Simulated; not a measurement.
All-electron atom: At4+ in [Hg] 6p1 (the NIST ground configuration). Calculated with a radial shooting solver on a logarithmic mesh with Libxc functionals: scalar-relativistic Kohn-Sham, SCAN, spin-polarised, spherical densities, finite nucleus; open shells are filled with parallel spins first (spin-orbit coupling, left out, can overturn this in heavy ions); meta-GGA in the generalised Kohn-Sham scheme; Fermi nuclear charge, rms radius 5.5391 fm.

Normalised radial functions P(r) = r R(r), r in bohr:

r	6s up
0.001065	0.0476
0.00124	0.0527
0.001432	0.0578
0.001667	0.0635
0.001925	0.0692
0.002241	0.0753
0.002609	0.0815
0.003014	0.0873
0.003508	0.0929
0.004052	0.0977
0.004717	0.1016
0.005447	0.1039
0.006342	0.1042
0.007324	0.1019
0.008526	0.0961
0.009926	0.0859
0.01146	0.0718
0.01334	0.0515
0.01541	0.0271
0.01794	-0.0038
0.02072	-0.0370
0.02412	-0.0739
0.02786	-0.1077
0.03243	-0.1377
0.03776	-0.1562
0.0436	-0.1574
0.05076	-0.1365
0.05862	-0.0932
0.06825	-0.0241
0.07882	0.0559
0.09176	0.1407
0.106	0.2023
0.1234	0.2254
0.1436	0.1878
0.1659	0.0936
0.1931	-0.0510
0.223	-0.1935
0.2596	-0.2984
0.2998	-0.3114
0.349	-0.2122
0.4031	-0.0270
0.4692	0.2088
0.5463	0.4062
0.6309	0.4807
0.7345	0.4001
0.8482	0.1820
0.9875	-0.1368
1.14	-0.4526
1.328	-0.7325
1.533	-0.8758
1.785	-0.8813
2.078	-0.7653
2.4	-0.5883
2.794	-0.3870
3.226	-0.2270
3.756	-0.1086
4.338	-0.0447
5.05	-0.0141
5.832	-0.0037
6.789	-0.0007

6s up: eigenvalue -58.523 eV, 5 radial nodes at r = 0.0176, 0.0714, 0.184, 0.410, 0.928 bohr, <r> = 1.82 bohr, 90 % of the charge inside 2.58 bohr.

Empty levels of this run are not shown, since the potential may be unsettled where no density lies.

Run time: the run behind this took 0.35 s on one thread (processor not recorded).
